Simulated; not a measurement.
The numbers below are computed, except where a source is named.
The mean radii <r> (bohr) of the occupied orbitals of an atom or ion are listed with their occupations. Code: a radial shooting solver on a logarithmic mesh with Libxc functionals. Model: scalar-relativistic Kohn-Sham, LB94 model potential, spin-polarised, spherical densities, finite nucleus; Fermi nuclear charge, rms radius of each element as measured or else 0.836 A^(1/3) + 0.57 fm.

orbital  occ.      <r>
1s down     1  0.01141
1s up       1  0.01141
2s down     1  0.04760
2s up       1  0.04762
2p up       3  0.04596
2p down     3  0.04593
3s up       1   0.1196
3s down     1   0.1197
3p up       3   0.1246
3p down     3   0.1247
3d up       4   0.1125

Name the element and its charge. Open shells, if any, are filled with parallel spins first.

Answer. Z = 103, lawrencium, charge +81: Lr81+ in [Ar] 3d4. The 1s radius gives Z: for a bare nucleus <r> = (2 gamma + 1)/(2Z) with gamma = sqrt(1 - (Z/c)^2), 0.01126 bohr for Z = 103, and screening makes it slightly larger (0.01141 here). The occupations add up to 22, and the charge is Z minus that.

The run behind this took 0.17 s (wall time) on one thread (processor not recorded).
